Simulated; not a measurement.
`[GeH3][SiH]1CN1` + `BN` → `BN[SiH]1CN1` + GeH₄  (cleavage of the Si–Ge bond)

Calculated with an electronic-structure code (gas phase, PBE0-D4/def2-TZVP geometries, no zero-point term in ΔE). CCSD(T)/CBS is the MP2 limit (def2-TZVPP, def2-QZVPP) plus CCSD(T) − MP2 in def2-TZVPP, frozen cores. This one scheme is used for every species. DFT in def2-TZVPP. B3LYP here is the variant with VWN-RPA as its local correlation; programs differ in this. For Ge outer-core shells are correlated without core-valence functions, which leaves a few kJ/mol of doubt a bond. Scalar relativity is left out up to krypton. One conformer a species, not always the lowest.

`[GeH3][SiH]1CN1`:

Z-matrix (Å, degrees):
```
Ge
Si 1 2.365
H 1 1.538 2 110.3
H 1 1.535 2 109.3 3 -119.9
H 1 1.538 2 110.9 3 119.9
C 2 1.838 1 124.5 3 104.2
N 2 1.737 1 115.8 3 160.8
H 2 1.487 1 116.2 3 -52.8
H 6 1.089 2 117.0 1 -155.8
H 6 1.087 2 123.3 1 -6.0
H 7 1.010 2 123.2 1 138.0
```

`BN`:

Cartesian coordinates in Å:
```
B -0.079 0.409 0.541
N 0.081 -0.421 -0.556
H -1.043 1.116 0.598
H 0.751 0.398 1.403
H 0.866 -1.040 -0.669
H -0.576 -0.463 -1.316
```

`BN[SiH]1CN1`:

Z-matrix (Å, degrees):
```
Si
N 1 1.727
N 1 1.698 2 116.8
C 1 1.824 2 125.6 3 -59.0
H 1 1.475 2 108.8 3 145.9
B 2 1.400 1 126.0 3 -154.6
H 2 1.011 1 116.0 3 25.8
H 3 1.007 1 132.1 2 134.4
H 4 1.088 1 124.8 2 -2.7
H 4 1.091 1 118.0 2 -156.1
H 6 1.197 2 119.8 1 -179.3
H 6 1.198 2 118.8 1 0.7
```

GeH₄:

Cartesian coordinates in Å:
```
Ge 0.000 0.000 0.000
H -1.510 -0.249 0.104
H 0.610 0.038 1.407
H 0.250 1.341 -0.702
H 0.650 -1.130 -0.810
```

```
             level  ΔE (kJ/mol)  difference from CCSD(T)/CBS
         r2SCAN-D4        -31.7                          4.3
           PBE0-D4        -25.8                         10.2
           ωB97X-V        -38.1                         -2.1
            B2PLYP        -37.5                         -1.5
             B3LYP        -33.8                          2.2
    MP2/def2-TZVPP        -39.8                         -3.8
SCS-MP2/def2-TZVPP        -42.9                         -6.9
CCSD(T)/def2-TZVPP        -36.6                         -0.6
    MP2/def2-QZVPP        -40.3                         -4.3
SCS-MP2/def2-QZVPP        -43.8                         -7.8
       CCSD(T)/CBS        -36.0                            0
```

Largest T1 diagnostic among the species: 0.013.

In def2-TZVPP, CCSD(T) changes the Hartree–Fock value by +20.3 kJ/mol (the triples alone add +2.9 kJ/mol) and MP2 changes it by +17.1 kJ/mol. From PBE to PBE0 (25 % exact exchange), in def2-TZVPP and without D4, ΔE moves by −7.6 kJ/mol.

CCSD(T)/CBS has its own doubt, a few kJ/mol and more with outer-core shells, so smaller differences from it don't rank the levels.

Wall-clock times of runs on species here (5 to 12 atoms): PBE0-D4/def2-TZVPP single point (4 runs), 0.65 to 3.6 s each on 2 to 4 threads; r2SCAN-D4/def2-TZVPP single point (4 runs), 1.1 to 5.5 s each on 2 to 4 threads; PBE0-D4/def2-TZVP vibrational analysis (2 runs), 9 to 17 s each on 2 threads; PBE0-D4/def2-TZVP relaxation (4 runs), 2.5 to 56 s each on 2 to 4 threads; MP2/def2-QZVPP single point (2 runs), 25 to 33 s each on 4 threads; CCSD(T)/def2-TZVPP single point (4 runs), 2.1 s to 3 min each on 2 to 4 threads. The processor was Arm Neoverse V1 (where recorded). Some hosts were shared, and the program was a development build.
